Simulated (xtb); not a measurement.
xtb input (GFN1-xTB):

```bash
xtb mol.xyz --gfn 1 --opt tight --chrg 0 --uhf 0
```
mol.xyz:
```
9

Zn     0.00000000    -0.00000000     0.00000000
C      1.50659702     0.23481357    -1.22599860
H      2.20843249    -0.59816067    -1.14593134
H      2.05019292     1.15581845    -1.00445088
H      1.16278408     0.28730641    -2.26130871
C     -1.50659702    -0.23481357     1.22599860
H     -2.06300876    -1.14472037     0.99082744
H     -2.19741799     0.60865137     1.16147603
H     -1.16098274    -0.30889518     2.25938747
```

Output:

```
           -------------------------------------------------
          |                Calculation Setup                |
           -------------------------------------------------

           -------------------------------------------------
          |                 G F N 1 - x T B                 |
           -------------------------------------------------

        Reference                      10.1021/acs.jctc.7b00118
      * Hamiltonian:
        H0-scaling (s, p, d)           1.850000    2.250000    2.000000
        zeta-weighting                 0.000000
      * Dispersion:
        s8                             2.400000
        a1                             0.630000
        a2                             5.000000
        s9                             0.000000
      * Repulsion:
        kExp                           1.500000
        rExp                           1.000000
      * Coulomb:
        alpha                          2.000000
        third order                    atomic
        anisotropic                    false
      * Halogen bond correction:
        rad-scale                      1.300000
        damping                        0.440000

          ...................................................
          :                      SETUP                      :
          :.................................................:
          :  # basis functions                  24          :
          :  # atomic orbitals                  24          :
          :  # shells                           18          :
          :  # electrons                        16          :
          :  # halogen bonds                     0          :
          :  max. iterations                   250          :
          :  Hamiltonian                  GFN1-xTB          :
          :  restarted?                      false          :
          :  GBSA solvation                  false          :
          :  PC potential                    false          :
          :  electronic temp.          300.0000000     K    :
          :  accuracy                    1.0000000          :
          :  -> integral cutoff          0.2500000E+02      :
          :  -> integral neglect         0.1000000E-07      :
          :  -> SCF convergence          0.1000000E-05 Eh   :
          :  -> wf. convergence          0.2000000E-04 e    :
          :  Broyden damping             0.4000000          :
          :  net charge                          0          :
          :  unpaired electrons                  0          :
          ...................................................

 iter      E             dE          RMSdq      gap      omega  full diag
   1     -8.3029141 -0.830291E+01  0.769E+00    4.84       0.0  T
   2     -8.3090093 -0.609526E-02  0.470E+00    5.00       1.0  T
   3     -8.3092540 -0.244684E-03  0.327E-01    5.07       1.0  T
   4     -8.3093883 -0.134259E-03  0.687E-02    5.04       1.0  T
   5     -8.3093949 -0.662955E-05  0.111E-02    5.04       3.0  T
   6     -8.3093950 -0.135697E-06  0.127E-04    5.04     262.7  T
   7     -8.3093950  0.541611E-11  0.146E-04    5.04     228.1  T
[...]

           -------------------------------------------------
          |                Property Printout                |
           -------------------------------------------------

    * Orbital Energies and Occupations

         #    Occupation            Energy/Eh            Energy/eV
      -------------------------------------------------------------
         1        2.0000           -0.5971253             -16.2486
         2        2.0000           -0.5940511             -16.1650
         3        2.0000           -0.4938053             -13.4371
         4        2.0000           -0.4938053             -13.4371
         5        2.0000           -0.4893341             -13.3155
         6        2.0000           -0.4893341             -13.3155
         7        2.0000           -0.4658424             -12.6762
         8        2.0000           -0.3754062             -10.2153 (HOMO)
         9                         -0.2145330              -5.8377 (LUMO)
        10                         -0.1631918              -4.4407
        11                         -0.1631918              -4.4407
        12                         -0.1160848              -3.1588
        13                         -0.0862351              -2.3466
        14                         -0.0407063              -1.1077
        15                         -0.0407063              -1.1077
        16                          0.0096462               0.2625
        17                          0.0096462               0.2625
        18                          0.2752306               7.4894
        19                          0.2752306               7.4894
       ...                                ...                  ...
        24                          0.8531168              23.2145
      -------------------------------------------------------------
                  HL-Gap            0.1608732 Eh            4.3776 eV
             Fermi-level           -0.2949696 Eh           -8.0265 eV

  Mulliken/CM5 charges         n(s)   n(p)   n(d)
     1Zn    0.31816  0.38323   1.237  0.445  0.000
     2C    -0.26781 -0.44418   1.020  3.248  0.000
     3H     0.03624  0.08419   0.964  0.000  0.000
Note: The following floating-point exceptions are signalling: IEEE_UNDERFLOW_FLAG IEEE_DENORMAL
normal termination of xtb
     4H     0.03624  0.08419   0.964  0.000  0.000
     5H     0.03624  0.08419   0.964  0.000  0.000
     6C    -0.26781 -0.44418   1.020  3.248  0.000
     7H     0.03624  0.08419   0.964  0.000  0.000
     8H     0.03624  0.08419   0.964  0.000  0.000
     9H     0.03624  0.08419   0.964  0.000  0.000

Wiberg/Mayer (AO) data.
largest (>0.10) Wiberg bond orders for each atom

 ---------------------------------------------------------------------------
     #   Z sym  total        # sym  WBO       # sym  WBO       # sym  WBO
 ---------------------------------------------------------------------------
     1  30 Zn   1.744 --     6 C    0.762     2 C    0.762
     2   6 C    3.922 --     3 H    0.960     5 H    0.960     4 H    0.960
                             1 Zn   0.762     6 C    0.272
     3   1 H    1.002 --     2 C    0.960
     4   1 H    1.002 --     2 C    0.960
     5   1 H    1.002 --     2 C    0.960
     6   6 C    3.922 --     7 H    0.960     8 H    0.960     9 H    0.960
                             1 Zn   0.762     2 C    0.272
     7   1 H    1.002 --     6 C    0.960
     8   1 H    1.002 --     6 C    0.960
     9   1 H    1.002 --     6 C    0.960
 ---------------------------------------------------------------------------

Topologies differ in total number of bonds
Writing topology from bond orders to xtbtopo.mol

 dipole moment from electron density (au)
     X       Y       Z
  -0.0000  -0.0000  -0.0000  total (Debye):    0.000

           -------------------------------------------------
          |                Geometry Summary                 |
           -------------------------------------------------

      molecular mass/u    :       95.4468988
   center of mass at/Å    :       -0.0000000      -0.0000000      -0.0000000
  moments of inertia/u·Å² :        0.6238293E+01   0.1423434E+03   0.1423434E+03
rotational constants/cm⁻¹ :        0.2702283E+01   0.1184293E+00   0.1184293E+00

 * 8 selected distances

     #   Z          #   Z                                           value/Å
     1  30 Zn       2   6 C                                       2.0654451
     2   6 C        3   1 H                                       1.0914099
     2   6 C        4   1 H                                       1.0914099
     2   6 C        5   1 H                                       1.0914099
     1  30 Zn       6   6 C                                       2.0654451 (max)
     6   6 C        7   1 H                                       1.0914099
     6   6 C        8   1 H                                       1.0914099
     6   6 C        9   1 H                                       1.0914099 (min)

 * 2 distinct bonds (by element types)

   Z      Z             #   av. dist./Å        max./Å        min./Å
   1 H    6 C           6     1.0914099     1.0914099     1.0914099
   6 C   30 Zn          2     2.0654451     2.0654451     2.0654451

optimized geometry written to: xtbopt.xyz

           -------------------------------------------------
          | TOTAL ENERGY               -8.203673714242 Eh   |
          | GRADIENT NORM               0.000133792029 Eh/α |
          | HOMO-LUMO GAP               4.377581660500 eV   |
           -------------------------------------------------

------------------------------------------------------------------------
------------------------------------------------------------------------
 total:
 SCF:
 ANC optimizer:
```
